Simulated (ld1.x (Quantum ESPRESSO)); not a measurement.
# How hard is this hydrogen (H) TM potential?

```json
{
  "Element": "hydrogen (H)",
  "Generator": "ld1.x (Quantum ESPRESSO) 7.5",
  "Type": "norm-conserving Troullier–Martins (Kleinman–Bylander form)",
  "Functional": "PBEsol",
  "Relativity": "scalar-relativistic",
  "Frozen core": "none",
  "Valence charge": "1",
  "Reference configuration": "1s1",
  "Partial waves": "1s (bound): rc 0.70 bohr; 2p channel at 0.05 Ry: rc 0.75 bohr",
  "Local potential": "the p channel",
  "Core correction": "none"
}
```

The pseudo-atom Hamiltonian at the reference potential is diagonalised in spherical Bessel functions j_l(qr) that vanish at 20 bohr, with q² up to the cutoff. All-electron valence levels (Ry): 1s -0.4654.

Task: How do the lowest levels (Ry) of each channel move with the cutoff, and are there ghosts?

Result:

```json
{"cutoff (Ry)": "8", "s #1": "-0.4060", "p #1": "0.0306", "d #1": "0.0772", "f #1": "0.1193", "Σ f·Δε (mRy)": "59.4"}
{"cutoff (Ry)": "12", "s #1": "-0.4276", "p #1": "0.0306", "d #1": "0.0772", "f #1": "0.1193", "Σ f·Δε (mRy)": "37.8"}
{"cutoff (Ry)": "15", "s #1": "-0.4351", "p #1": "0.0306", "d #1": "0.0772", "f #1": "0.1193", "Σ f·Δε (mRy)": "30.3"}
{"cutoff (Ry)": "21", "s #1": "-0.4477", "p #1": "0.0305", "d #1": "0.0772", "f #1": "0.1193", "Σ f·Δε (mRy)": "17.6"}
{"cutoff (Ry)": "25", "s #1": "-0.4512", "p #1": "0.0305", "d #1": "0.0772", "f #1": "0.1193", "Σ f·Δε (mRy)": "14.2"}
{"cutoff (Ry)": "35", "s #1": "-0.4580", "p #1": "0.0305", "d #1": "0.0772", "f #1": "0.1193", "Σ f·Δε (mRy)": "7.4"}
{"cutoff (Ry)": "45", "s #1": "-0.4612", "p #1": "0.0305", "d #1": "0.0772", "f #1": "0.1193", "Σ f·Δε (mRy)": "4.1"}
{"cutoff (Ry)": "50", "s #1": "-0.4625", "p #1": "0.0305", "d #1": "0.0772", "f #1": "0.1193", "Σ f·Δε (mRy)": "2.9"}
{"cutoff (Ry)": "60", "s #1": "-0.4637", "p #1": "0.0305", "d #1": "0.0772", "f #1": "0.1193", "Σ f·Δε (mRy)": "1.7"}
{"cutoff (Ry)": "70", "s #1": "-0.4644", "p #1": "0.0305", "d #1": "0.0772", "f #1": "0.1193", "Σ f·Δε (mRy)": "0.9"}
{"cutoff (Ry)": "90", "s #1": "-0.4651", "p #1": "0.0305", "d #1": "0.0772", "f #1": "0.1193", "Σ f·Δε (mRy)": "0.3"}
{"cutoff (Ry)": "400", "s #1": "-0.4654", "p #1": "0.0305", "d #1": "0.0772", "f #1": "0.1193", "Σ f·Δε (mRy)": "0.0"}
```

Result: no extra level below or beside the all-electron valence levels (s, p, d, f tested); 10 mRy is reached at 35 Ry and 1 mRy at 70 Ry.

Run time: the calculation behind this took 0.2 s of wall time on one thread (processor not recorded).
